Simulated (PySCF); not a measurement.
A PySCF script (with the pyscf-properties extension) for the NMR shieldings of `InChI=1S/C3H7Cl3SeSi/c4-3(5,6)1-2-7-8/h1-2H2,8H3`, on a GFN2-xTB geometry:

```python
import basis_set_exchange as bse
import numpy as np
from pyscf import gto, dft
from pyscf.prop import nmr

atoms = """
Si   -3.209252    0.139232    0.019576
Se   -1.467095   -1.324068   -0.157117
C    -0.020036   -0.007956    0.132882
C     1.327377   -0.708813    0.071874
C     2.487476    0.245946    0.286755
Cl    2.386444    1.031042    1.879678
Cl    2.511811    1.515643   -0.958424
Cl    4.030755   -0.639786    0.202875
H    -3.147825    0.753262    1.343879
H    -4.395073   -0.680937   -0.170205
H    -3.049526    1.156625   -1.016766
H    -0.180644    0.449325    1.109715
H    -0.103753    0.751253   -0.645393
H     1.450760   -1.187262   -0.903267
H     1.374168   -1.485516    0.839578
"""
names = dict.fromkeys(["Si", "Se", "C", "Cl", "H"], "pcSseg-1")
basis = {el: gto.basis.parse(bse.get_basis(n, elements=[el], fmt="nwchem")) for el, n in names.items()}
mol = gto.M(atom=atoms, basis=basis, charge=0, verbose=0)
mf = dft.RKS(mol, xc="PBE0")
mf.grids.level = 2
mf.grids.alignment = dft.numint.BLKSIZE   # the property module wants whole blocks of grid points
mf.conv_tol = 1e-9
mf.kernel()

calc = nmr.RKS(mf)   # GIAO
C = mf.mo_coeff
Co = C[:, mf.mo_occ > 0]
resp = mf.gen_response(singlet=True, hermi=2)
def vind(x):   # induced exchange potential for any number of trial vectors
    d = np.einsum("pi,xij,qj->xpq", C, 2 * x.reshape(-1, C.shape[1], Co.shape[1]), Co, optimize=True)
    return np.einsum("xpq,pi,qj->xij", resp(d - d.transpose(0, 2, 1)), C, Co, optimize=True).ravel()
mo1, _ = nmr.rhf.solve_mo1(calc, with_cphf=vind)
sigma = calc.kernel(mo1)
for i, s in enumerate(sigma):   # ppm
    w = np.linalg.eigvalsh((s + s.T) / 2)
    print("%2d %-2s iso %8.1f  s11 %8.1f  s22 %8.1f  s33 %8.1f" % (i, mol.atom_pure_symbol(i), w.mean(), *w))
```

Problem. What are the results?

Solution. 
```
 0 Si iso    407.4  s11    364.2  s22    400.1  s33    458.0
 1 Se iso   2032.6  s11   1689.0  s22   1763.1  s33   2645.8
 2 C  iso    158.4  s11    133.1  s22    164.8  s33    177.2
 3 C  iso    129.4  s11    104.6  s22    119.0  s33    164.5
 4 C  iso     63.2  s11     53.8  s22     67.3  s33     68.6
 5 Cl iso    493.8  s11    147.3  s22    387.1  s33    947.2
 6 Cl iso    493.7  s11    147.0  s22    386.9  s33    947.1
 7 Cl iso    448.0  s11    109.6  s22    280.5  s33    954.0
 8 H  iso     27.0  s11     22.5  s22     25.1  s33     33.3
 9 H  iso     27.1  s11     23.0  s22     24.3  s33     34.0
10 H  iso     27.0  s11     22.5  s22     25.1  s33     33.3
11 H  iso     28.8  s11     20.8  s22     29.7  s33     36.0
12 H  iso     28.8  s11     20.8  s22     29.7  s33     36.0
13 H  iso     29.0  s11     23.3  s22     31.4  s33     32.2
14 H  iso     29.0  s11     23.3  s22     31.4  s33     32.2
```

These numbers come from an equivalent density-fitted implementation of the same equations, which agrees with the script to about 0.01 ppm for H and up to a few tenths of a ppm for heavy atoms, so last digits may differ.

Relativistic effects, spin–orbit coupling among them, are left out; they matter for Se and for the light atoms bonded to it.

Size and cost of the density-fitted run: 223 basis functions, 52 s wall time on 1 thread of an Arm Neoverse V2, shared host; peak memory 0.98 GiB.
